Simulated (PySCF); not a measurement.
## 15N chemical shifts

PySCF calculation with NMR shieldings at PBE0/pcSseg-1/GIAO and GFN2-xTB structure; non-relativistic, rapidly exchanging positions averaged, no solvent, a single conformation.

Shieldings were converted by a linear fit to measured shifts: 15N: δ = -148.07 − 0.921σ (rms 6.3 ppm, 71 shifts vs CH3NO2, solution or neat liquid). Occasional misses reach two or three times the rms, and more in compound classes unlike the fitted ones.

Give the 15N shifts of `C=C(F)C(=C)/C=C/NC=O`, `CNC[C@H](N)C1CCC1`, `Cc1ccc2cnnn2c1`, `CC[C@@H](C)N1CCCN1`, `N#CC1=CC[C@H](CCl)C(F)=C1`, `N#Cc1ccnn1C1CC1`, `CCCN1CCCN1C`.

Results:


| compound | environment | δ (ppm) |
| --- | --- | --- |
| C=C(F)C(=C)/C=C/NC=O | amide-type nitrogen | -240.2 |
| [CH3:1][NH:2][CH2:3][C@H:4]([NH2:5])[CH:6]1[CH2:7][CH2:8][CH2:9]1 | N2: amine nitrogen | -350.0 |
| [CH3:1][NH:2][CH2:3][C@H:4]([NH2:5])[CH:6]1[CH2:7][CH2:8][CH2:9]1 | N5: amine nitrogen | -358.0 |
| [CH3:1][c:2]1[cH:3][cH:4][c:5]2[cH:6][n:7][n:8][n:9]2[cH:10]1 | N7: pyridine-type nitrogen of an azole | -31.6 |
| [CH3:1][c:2]1[cH:3][cH:4][c:5]2[cH:6][n:7][n:8][n:9]2[cH:10]1 | N8: pyridine-type nitrogen of an azole | -52.4 |
| [CH3:1][c:2]1[cH:3][cH:4][c:5]2[cH:6][n:7][n:8][n:9]2[cH:10]1 | N9: pyrrole-type ring nitrogen | -131.0 |
| [CH3:1][CH2:2][C@@H:3]([CH3:4])[N:5]1[CH2:6][CH2:7][CH2:8][NH:9]1 | N5: nitrogen bonded to O or N | -285.5 |
| [CH3:1][CH2:2][C@@H:3]([CH3:4])[N:5]1[CH2:6][CH2:7][CH2:8][NH:9]1 | N9: nitrogen bonded to O or N | -288.1 |
| N#CC1=CC[C@H](CCl)C(F)=C1 | nitrile nitrogen | -105.4 |
| [N:1]#[C:2][c:3]1[cH:4][cH:5][n:6][n:7]1[CH:8]1[CH2:9][CH2:10]1 | N6: pyridine-type nitrogen of an azole | -77.2 |
| [N:1]#[C:2][c:3]1[cH:4][cH:5][n:6][n:7]1[CH:8]1[CH2:9][CH2:10]1 | N1: nitrile nitrogen | -85.5 |
| [N:1]#[C:2][c:3]1[cH:4][cH:5][n:6][n:7]1[CH:8]1[CH2:9][CH2:10]1 | N7: pyrrole-type ring nitrogen | -162.1 |
| [CH3:1][CH2:2][CH2:3][N:4]1[CH2:5][CH2:6][CH2:7][N:8]1[CH3:9] | N4: nitrogen bonded to O or N | -280.2 |
| [CH3:1][CH2:2][CH2:3][N:4]1[CH2:5][CH2:6][CH2:7][N:8]1[CH3:9] | N8: nitrogen bonded to O or N | -293.4 |

Timing: 7 timed runs behind this (PBE0/pcSseg-1 NMR shielding; inputs of 17 to 25 atoms) took 42 s to 2.2 min of wall time each (median 52 s), on one thread of Arm Neoverse N1 or Arm Neoverse V2 (where recorded). Some hosts were shared with other jobs, which can slow a run.
